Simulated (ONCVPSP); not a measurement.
## Hf (Z = 72): ONCV pseudisation with PBEsol, scalar-relativistic reference atom.

```json
{
 "Element": "hafnium (Hf)",
 "Generator": "ONCVPSP 4.0.1",
 "Type": "optimised norm-conserving Vanderbilt (ONCV)",
 "Functional": "PBEsol",
 "Relativity": "scalar-relativistic",
 "Frozen core": "[Kr] 4d10 4f14",
 "Valence charge": "12",
 "Reference configuration": "5s2 5p6 5d2 6s2",
 "Partial waves": "5s+6s: rc 2.10 bohr, ncon 5, nbas 8, qcut 6 1/bohr, 2 projectors; 5p: rc 1.45 bohr, ncon 4, nbas 7, qcut 6.1 1/bohr, 2 projectors, debl 1.3 Ha; 5d: rc 2.90 bohr, ncon 4, nbas 9, qcut 5.9 1/bohr, 3 projectors, debl 0.8 Ha",
 "Local potential": "polynomial inside 1.35 bohr (lpopt 5, dvloc0 4 Ha)",
 "Core correction": "none"
}
```

In the p channel the program set the typed energies aside and used -1.308, 0.250 Ha.

**Question.** Estimate the cutoffs (Ha) at which the residual kinetic energy of the hardest occupied pseudo-wave falls to 1 and 0.1 mHa per electron.

**Answer.** 36 Ha and 68 Ha.

**Question.** What does a ghost test show?

**Answer.** No bound ghost flagged; no localised positive-energy state flagged.

**Question.** Which valence shell sets the plane-wave cutoff?

**Answer.** 5p: 36 Ha for 1 mHa per electron, against 14 Ha for 5s.

Its largest configuration-test error is +3.0 meV (5s2 5p6 5d2 6s0). 1 of 4 tests not solved or not reliable.

Cost: the ONCVPSP run behind this took 6.2 s (wall time) on one thread (processor not recorded).
